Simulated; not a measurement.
The numbers below are computed, except where a source is named.
Task: The mean radii <r> (bohr) of the occupied orbitals of an atom or ion are listed with their occupations. Code: a radial shooting solver on a logarithmic mesh with Libxc functionals. Model: scalar-relativistic Kohn-Sham, PBE, spin-polarised, spherical densities, finite nucleus; Fermi nuclear charge, rms radius of each element as measured or else 0.836 A^(1/3) + 0.57 fm.

| orbital | occ. | <r> |
|---|---|---|
| 1s down | 1 | 0.01016 |
| 1s up | 1 | 0.01016 |
| 2s up | 1 | 0.04262 |
| 2s down | 1 | 0.04262 |
| 2p up | 3 | 0.04255 |
| 2p down | 3 | 0.04255 |
| 3s up | 1 | 0.1111 |
| 3s down | 1 | 0.1111 |
| 3p up | 3 | 0.1201 |
| 3p down | 3 | 0.1201 |
| 3d up | 5 | 0.1107 |
| 3d down | 5 | 0.1107 |
| 4s up | 1 | 0.2371 |
| 4s down | 1 | 0.2371 |
| 4p up | 3 | 0.2647 |
| 4p down | 3 | 0.2647 |
| 4d up | 5 | 0.2733 |
| 4d down | 5 | 0.2733 |
| 4f up | 7 | 0.2601 |
| 4f down | 7 | 0.2601 |
| 5s up | 1 | 0.4698 |
| 5s down | 1 | 0.4698 |
| 5p up | 3 | 0.5417 |
| 5p down | 3 | 0.5417 |
| 5d up | 5 | 0.6132 |
| 5d down | 5 | 0.6129 |
| 6s up | 1 | 0.9670 |
| 6s down | 1 | 0.9623 |
| 5f up | 7 | 0.7459 |
| 5f down | 7 | 0.7423 |
| 6p up | 3 | 1.185 |
| 6p down | 3 | 1.178 |
| 6d up | 3 | 1.514 |

Name the element and its charge. Open shells, if any, are filled with parallel spins first.

Result: Z = 110, darmstadtium, charge +7: Ds7+ in [Rn] 5f14 6d3. The 1s radius gives Z: for a bare nucleus <r> = (2 gamma + 1)/(2Z) with gamma = sqrt(1 - (Z/c)^2), 0.009967 bohr for Z = 110, and screening makes it slightly larger (0.01016 here). The occupations add up to 103, and the charge is Z minus that.

Run time: the calculation behind this took 0.38 s of wall time on one thread (processor not recorded).
